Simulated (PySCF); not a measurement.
Isomers of C4H8O2S, mass 120.025 u with the commonest isotopes. Theory: PySCF, PBE0-D3(BJ)/def2-SVP geometry optimisation, gas phase. One conformer each, none proved a minimum here; rigid rotors.

Question: Order these by out-of-plane moment Σ m c² = (Ia + Ib − Ic)/2, largest first.
A. `[CH2:1]=[CH:2][S:3](=[O:4])(=[O:5])[CH2:6][CH3:7]` with C1–C2–S3–O4 1°, C2–S3–C6–C7 -68°
B. `[O:1]=[S:2]1(=[O:3])[CH2:4][CH2:5][CH2:6][CH2:7]1` with O1–S2–C4–C5 99°, S2–C4–C5–C6 38°, C4–C5–C6–C7 -50°, C5–C6–C7–S2 37°
C. `[O:1]=[C:2]([OH:3])[CH2:4][CH2:5][CH2:6][SH:7]` with O1–C2–O3–H 0°, O1–C2–C4–C5 1°, C2–C4–C5–C6 -69°, C4–C5–C6–S7 -59°, C5–C6–S7–H -64° (4-mercaptobutyric acid)
D. `[CH2:1]=[CH:2][CH2:3][S:4]([CH3:5])(=[O:6])=[O:7]` with C1–C2–C3–S4 -118°, C2–C3–S4–C5 66°

Answer: D (59.77 u·Å²), A (59.33 u·Å²), B (59.01 u·Å²), C (53.41 u·Å²).

Question: Order these by rotational constant C, largest first.
A. `[O:1]=[C:2]([OH:3])[CH2:4][CH2:5][CH2:6][SH:7]` with O1–C2–O3–H 0°, O1–C2–C4–C5 1°, C2–C4–C5–C6 -69°, C4–C5–C6–S7 -59°, C5–C6–S7–H -64°
B. `[O:1]=[S:2]1(=[O:3])[CH2:4][CH2:5][CH2:6][CH2:7]1` with O1–S2–C4–C5 99°, S2–C4–C5–C6 38°, C4–C5–C6–C7 -50°, C5–C6–C7–S2 37°
C. `[CH2:1]=[CH:2][S:3](=[O:4])(=[O:5])[CH2:6][CH3:7]` with C1–C2–S3–O4 1°, C2–S3–C6–C7 -68° (ethyl vinyl sulfone)
D. `[CH2:1]=[CH:2][CH2:3][S:4]([CH3:5])(=[O:6])=[O:7]` with C1–C2–C3–S4 -118°, C2–C3–S4–C5 66° (allyl methyl sulfone)

Answer: B (1886 MHz), C (1612 MHz), D (1453 MHz), A (1041 MHz).

Question: Order these by rotational constant B, largest first.
A. `[CH2:1]=[CH:2][S:3](=[O:4])(=[O:5])[CH2:6][CH3:7]` with C1–C2–S3–O4 1°, C2–S3–C6–C7 -68° (ethyl vinyl sulfone)
B. `[CH2:1]=[CH:2][CH2:3][S:4]([CH3:5])(=[O:6])=[O:7]` with C1–C2–C3–S4 -118°, C2–C3–S4–C5 66°
C. `[O:1]=[S:2]1(=[O:3])[CH2:4][CH2:5][CH2:6][CH2:7]1` with O1–S2–C4–C5 99°, S2–C4–C5–C6 38°, C4–C5–C6–C7 -50°, C5–C6–C7–S2 37°
D. `[O:1]=[C:2]([OH:3])[CH2:4][CH2:5][CH2:6][SH:7]` with O1–C2–O3–H 0°, O1–C2–C4–C5 1°, C2–C4–C5–C6 -69°, C4–C5–C6–S7 -59°, C5–C6–S7–H -64° (4-mercaptobutyric acid)

Answer: C (2021 MHz), A (1859 MHz), B (1491 MHz), D (1084 MHz).

```
        SMILES  point group  Ia (u·Å²)  Ib (u·Å²)  Ic (u·Å²)      κ  μa (D)  μb (D)  μc (D)
C=CS(=O)(=O)CC           C1     160.32     271.93     313.58  -0.68    0.63    4.27    1.25
 O=S1(=O)CCCC1           C2     135.95     250.03     267.98  -0.85    5.09    0.00    0.01
C=CCS(C)(=O)=O           C1     128.34     339.04     347.84  -0.97    3.60    2.52    0.95
    O=C(O)CCCS           C1     126.11     466.36     485.65  -0.97    0.52    0.44    1.71
```

Run times: 4 timed runs behind this (PBE0-D3(BJ)/def2-SVP geometry optimisation; inputs of 15 atoms) needed 72 s to 1.7 min of wall time each, on one thread of various Arm Neoverse and Intel Xeon processors (where recorded). Some hosts were shared with other jobs.
